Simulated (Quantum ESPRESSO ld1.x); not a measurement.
ld1.x (Quantum ESPRESSO 7.5) input

```
 &input
    atom='Md',
    iswitch=1,
    rel=2,
    dft='REVPBE',
    config='[Rn] 6d1 7s2',
    rel_dist='average',
    lsmall=.true.,
    prefix='ld1',
    max_out_wfc=37,
    file_charge='ld1.rho',
 /
```

Output (excerpt):

```
     Program LD1 v.7.5 starts

     --------------------------- All-electron run ----------------------------

     dirac relativistic calculation

     atomic number is101.00
     dft =REVPBE   lsd =0 sic =0 latt =0  beta=0.20 tr2=1.0E-14
     Exchange-correlation= REVPBE
                           (   1   4   4   4   0   0   0)
     mesh =2153 r(mesh) =  99.57185 a.u. xmin = -8.00 dx = 0.00800
     1 Ry =  13.60569312 eV, c = 137.03599908

     n l j   nl                  e(Ry)          e(Ha)          e(eV)
     Spin orbit split results
     1 0 0.5 1S 1( 2.00)    -10769.2332     -5384.6166   -146522.8821
     2 0 0.5 2S 1( 2.00)     -2103.1552     -1051.5776    -28614.8844
     2 1 0.5 2P 1( 2.00)     -2032.8322     -1016.4161    -27658.0905
     2 1 1.5 2P 1( 4.00)     -1579.4981      -789.7490    -21490.1662
     3 0 0.5 3S 1( 2.00)      -561.8976      -280.9488     -7645.0063
     3 1 0.5 3P 1( 2.00)      -530.2851      -265.1425     -7214.8963
     3 1 1.5 3P 1( 4.00)      -423.2535      -211.6268     -5758.6578
     4 0 0.5 4S 1( 2.00)      -165.7840       -82.8920     -2255.6063
     4 1 0.5 4P 1( 2.00)      -151.2370       -75.6185     -2057.6841
     4 1 1.5 4P 1( 4.00)      -121.9447       -60.9723     -1659.1415
     3 2 1.5 3D 1( 4.00)      -375.7888      -187.8944     -5112.8674
     3 2 2.5 3D 1( 6.00)      -355.4507      -177.7254     -4836.1534
     5 0 0.5 5S 1( 2.00)       -53.5560       -26.7780      -728.6667
     5 1 0.5 5P 1( 2.00)       -47.4634       -23.7317      -645.7721
     5 1 1.5 5P 1( 4.00)       -39.4249       -19.7124      -536.4027
     4 2 1.5 4D 1( 4.00)       -99.6492       -49.8246     -1355.7964
     4 2 2.5 4D 1( 6.00)       -94.4844       -47.2422     -1285.5258
     6 0 0.5 6S 1( 2.00)       -20.8744       -10.4372      -284.0109
     5 2 1.5 5D 1( 4.00)       -30.4727       -15.2363      -414.6020
     5 2 2.5 5D 1( 6.00)       -29.1954       -14.5977      -397.2233
     4 3 2.5 4F 1( 6.00)       -65.1866       -32.5933      -886.9083
     4 3 3.5 4F 1( 8.00)       -63.7354       -31.8677      -867.1641
     6 1 0.5 6P 1( 2.00)       -18.5168        -9.2584      -251.9335
     6 1 1.5 6P 1( 4.00)       -16.2088        -8.1044      -220.5324
     6 2 1.5 6D 1( 0.40)       -12.8746        -6.4373      -175.1674
     6 2 2.5 6D 1( 0.60)       -12.5257        -6.2629      -170.4209
     7 0 0.5 7S 1( 2.00)       -10.5959        -5.2979      -144.1642
     Averaged results
     1 0     1S 1( 2.00)    -10769.2332     -5384.6166   -146522.8821
     2 0     2S 1( 2.00)     -2103.1552     -1051.5776    -28614.8844
     2 1     2P 1( 6.00)     -1730.6094      -865.3047    -23546.1410
     3 0     3S 1( 2.00)      -561.8976      -280.9488     -7645.0063
     3 1     3P 1( 6.00)      -458.9307      -229.4654     -6244.0707
     4 0     4S 1( 2.00)      -165.7840       -82.8920     -2255.6063
     4 1     4P 1( 6.00)      -131.7088       -65.8544     -1791.9891
     3 2     3D 1(10.00)      -363.5860      -181.7930     -4946.8390
     5 0     5S 1( 2.00)       -53.5560       -26.7780      -728.6667
     5 1     5P 1( 6.00)       -42.1044       -21.0522      -572.8591
     4 2     4D 1(10.00)       -96.5503       -48.2752     -1313.6341
     6 0     6S 1( 2.00)       -20.8744       -10.4372      -284.0109
     5 2     5D 1(10.00)       -29.7063       -14.8531      -404.1748
     4 3     4F 1(14.00)       -64.3573       -32.1787      -875.6259
     6 1     6P 1( 6.00)       -16.9781        -8.4891      -230.9994
     6 2     6D 1( 1.00)       -12.6653        -6.3326      -172.3195
     7 0     7S 1( 2.00)       -10.5959        -5.2979      -144.1642

     final scf error:  8.8E-16 reached in  26 iterations

     Etot =  -71612.526719 Ry,  -35806.263359 Ha, -974338.062298 eV

     Ekin =   93708.182651 Ry,   46854.091325 Ha, 1274964.776260 eV
     Encl = -188692.021989 Ry,  -94346.010995 Ha,-2567285.745942 eV
     Eh   =   24492.769833 Ry,   12246.384917 Ha,  333241.110083 eV
     Exc  =   -1121.457214 Ry,    -560.728607 Ha,  -15258.202700 eV

     normalization and overlap integrals

     s(1S/1S) =  1.000000  <r> =   0.0118  <r2> =    0.0002  r(max) =   0.0067
     s(2S/2S) =  1.000000  <r> =   0.0485  <r2> =    0.0029  r(max) =   0.0415
     s(2P/2P) =  1.000000  <r> =   0.0388  <r2> =    0.0019  r(max) =   0.0296
     s(2P/2P) =  1.000000  <r> =   0.0503  <r2> =    0.0031  r(max) =   0.0392
     s(3S/3S) =  1.000000  <r> =   0.1271  <r2> =    0.0187  r(max) =   0.1182
     s(3P/3P) =  1.000000  <r> =   0.1188  <r2> =    0.0166  r(max) =   0.1091
     s(3P/3P) =  1.000000  <r> =   0.1394  <r2> =    0.0226  r(max) =   0.1291
     s(4S/4S) =  1.000000  <r> =   0.2738  <r2> =    0.0848  r(max) =   0.2631
     s(4P/4P) =  1.000000  <r> =   0.2708  <r2> =    0.0837  r(max) =   0.2589
     s(4P/4P) =  1.000000  <r> =   0.3098  <r2> =    0.1091  r(max) =   0.2967
     s(3D/3D) =  1.000000  <r> =   0.1196  <r2> =    0.0168  r(max) =   0.0992
     s(3D/3D) =  1.000000  <r> =   0.1255  <r2> =    0.0184  r(max) =   0.1040
     s(5S/5S) =  1.000000  <r> =   0.5485  <r2> =    0.3361  r(max) =   0.5320
     s(5P/5P) =  1.000000  <r> =   0.5626  <r2> =    0.3550  r(max) =   0.5406
     s(5P/5P) =  1.000000  <r> =   0.6355  <r2> =    0.4521  r(max) =   0.6095
     s(4D/4D) =  1.000000  <r> =   0.3030  <r2> =    0.1058  r(max) =   0.2828
     s(4D/4D) =  1.000000  <r> =   0.3141  <r2> =    0.1134  r(max) =   0.2920
     s(6S/6S) =  1.000000  <r> =   1.0485  <r2> =    1.2190  r(max) =   1.0252
     s(5D/5D) =  1.000000  <r> =   0.6767  <r2> =    0.5166  r(max) =   0.6395
     s(5D/5D) =  1.000000  <r> =   0.6980  <r2> =    0.5494  r(max) =   0.6603
     s(4F/4F) =  1.000000  <r> =   0.2956  <r2> =    0.1014  r(max) =   0.2429
     s(4F/4F) =  1.000000  <r> =   0.3009  <r2> =    0.1048  r(max) =   0.2468
     s(6P/6P) =  1.000000  <r> =   1.1032  <r2> =    1.3519  r(max) =   1.0670
     s(6P/6P) =  1.000000  <r> =   1.2304  <r2> =    1.6792  r(max) =   1.2031
     s(6D/6D) =  1.000000  <r> =   1.3760  <r2> =    2.1081  r(max) =   1.3349
     s(6D/6D) =  1.000000  <r> =   1.4115  <r2> =    2.2178  r(max) =   1.3674
     s(7S/7S) =  1.000000  <r> =   1.8434  <r2> =    3.7546  r(max) =   1.8531

     ------------------------ End of All-electron run ------------------------
```

Run on one thread of a shared host, so times are rough (Intel(R) Xeon(R) Processor @ 2.60GHz): 0.78 s of CPU time, 1.7 s wall, 26 iterations on 2153 mesh points.
